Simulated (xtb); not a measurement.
xtb input:

```bash
xtb mol.xyz --gfn 1 --sp --chrg 0 --uhf 0
```
mol.xyz:
```
6

C      0.49340060    -0.59685356     0.01157239
C     -0.79925408    -0.33162174     0.07436030
F     -1.72376420    -1.26740236     0.19996887
F     -1.34397049     0.86328454     0.02315194
Cl     1.68238799     0.63658921    -0.15211773
H      0.84413723    -1.61410440     0.06231804
```

**Question.** Which total energy does the run end on?

**Answer.** -19.26609 Eh (GFN1-xTB).
